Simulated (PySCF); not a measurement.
Correlation energy of Hs(97+) (hassium, charge +97)

Starting occupation: [Ne] 3s1, 3s1/2 with m_j = +1/2. Computed with PySCF 2.14 in an uncontracted even-tempered set (17 s from 48 bohr⁻², ratio 2.4; 15 p from 63 bohr⁻², ratio 2.4; 4 d from 200 bohr⁻², ratio 2.6; 4 f from 300 bohr⁻², ratio 2.6), with X2C-1e with screened-nucleus spin-orbit coupling, Gaussian nucleus. Frozen: 1s2; 9 electrons correlated; the 44 highest virtual spinors left out.

MP2 pair energies summed by pair of shells (mhartree):

```
       pair   energy  share (%)
2p1/2-2p3/2  -117.73       27.5
2p3/2-2p3/2  -108.78       25.4
2p3/2-2s1/2   -58.41       13.6
2p1/2-2s1/2   -40.42        9.4
2p3/2-3s1/2   -32.76        7.7
2p1/2-2p1/2   -31.39        7.3
2s1/2-2s1/2   -18.71        4.4
2p1/2-3s1/2   -12.26        2.9
2s1/2-3s1/2    -7.76        1.8
```

Total MP2 correlation energy: -428.22 mhartree.

At this charge the one-electron X2C treatment keeps the bare 1/r₁₂, with no two-electron picture change or Breit term. The effect here is smaller than on the frozen 1s shell.
